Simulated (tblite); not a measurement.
Species: C7H9O (doublet state).
Structure used (GFN2-xTB), in Å, numbered top down from 1:
```xyz
17
C7H9O angstrom
C     -2.3743   -0.5869   -0.4527
C     -1.1271   -0.1454   -0.4280
C     -0.0467   -0.0155   -1.4701
C      0.8592    0.6838   -0.3805
C      2.1567    0.0781   -0.0641
O      2.2443   -1.1383    0.5581
C     -0.2672    0.4215    0.6100
C     -0.3563    0.5681    1.9230
H     -2.9906   -0.5790    0.4303
H     -2.8220   -0.9663   -1.3558
H      0.3514   -0.9666   -1.8211
H     -0.2938    0.6082   -2.3263
H      0.9947    1.7441   -0.6013
H      3.0735    0.3822   -0.5326
H      1.3815   -1.3490    0.9394
H      0.4515    0.9923    2.4964
H     -1.2417    0.2807    2.4653
```

Computed with GFN2-xTB (tblite): harmonic, unscaled wavenumbers at the GFN2-xTB geometry, gas phase. This tight-binding method is rough: wavenumbers can miss measured ones by several per cent, in bad cases by 10 to 20. One conformer, not necessarily the lowest. Open shells enter through the occupations alone, without spin polarisation, and single modes of such species can be off by tens of per cent.

Harmonic wavenumbers (cm⁻¹): 47.2, 73.3, 152.9, 192.5, 246.8, 282.0, 325.7, 443.9, 455.8, 476.1, 580.7, 617.6, 697.8, 752.9, 816.1, 842.7, 882.1, 887.6, 914.1, 934.4, 962.8, 1018.9, 1060.5, 1116.3, 1119.0, 1168.3, 1193.8, 1224.7, 1248.0, 1279.0, 1371.4, 1388.5, 1411.4, 1444.1, 1721.8, 1735.5, 2962.7, 2995.9, 3009.6, 3095.2, 3100.2, 3120.8, 3126.3, 3140.1, 3482.7.

A = 3321, B = 1659, C = 1363 MHz; mass 109.065 u (most abundant isotopes); point group C1, symmetry number 1; spin multiplicity 2.

Question: Zero-point energy?

Answer: ½Σν̃ = 29560 cm⁻¹ = 84.52 kcal/mol.

Question: What is S at 200 K and 1 bar for an ideal gas of classical rigid rotors and harmonic oscillators?

Answer: Translation 38.02, rotation 26.96, vibration 15.12, spin (R ln 2) 1.38: S = 81.5 cal/(mol K).

Question: And Cp and H(200 K) − H(0)?

Answer: Cp = 25.13 cal/(mol K), of which vibrations give 17.18 (their classical limit is 45 R = 89.4); H(200 K) − H(0) = 3.25 kcal/mol without the zero-point energy, 1.66 from vibrations.

Question: Blend soft modes into free rotors: weight 1/[1 + (100 cm⁻¹/ν̃)⁴] for the oscillator and the rest for a rotor with moment μB/(μ + B), μ = h/(8π²ν), B = 10⁻⁴⁴ kg m². What vibrational entropy results?

Answer: 13.90 cal/(mol K) in place of 15.12, which changes −T·S at 200 K by +0.24 kcal/mol.

Question: How do the functions run with temperature in this model?

Answer: 
```csv
T (K),S (cal/(mol K)),Cp (cal/(mol K)),H − H(0) (kcal/mol),G − H(0) (kcal/mol),ln q(vib)
150,74.9,20.6,2.11,-9.13,2.39
250,87.6,29.9,4.63,-17.27,4.48
298.15,93.3,34.7,6.18,-21.63,5.51
400,104.8,44.0,10.20,-31.72,7.74
600,125.5,57.9,20.49,-54.79,12.17
900,151.6,70.6,39.92,-96.48,18.53
```

q(vib) and H(0) count from the zero-point level.

Question: What must be added to the electronic energy to get the Gibbs energy at 200 K and 1 bar?

Answer: ZPE + [H(200 K) − H(0)] − T·S = 84.52 + 3.25 − 16.30 = 71.47 kcal/mol.

Question: Which modes carry the vibrational entropy at 200 K?

Answer: 47.2 cm⁻¹: 4.14; 73.3 cm⁻¹: 3.28; 152.9 cm⁻¹: 1.90; 192.5 cm⁻¹: 1.49; 246.8 cm⁻¹: 1.09; 282.0 cm⁻¹: 0.89 cal/(mol K); the other 39 give 2.33 together.

Hindered rotation and anharmonicity are outside this model. Other conformers, if any are populated, would add a mixing term that is left out. The structure is chiral; the term R ln 2 for an equal mix with its mirror image is left out.

The run took 0.44 s on Arm Neoverse V2, one thread, on a shared host. This covers the Hessian and the dipole derivatives.
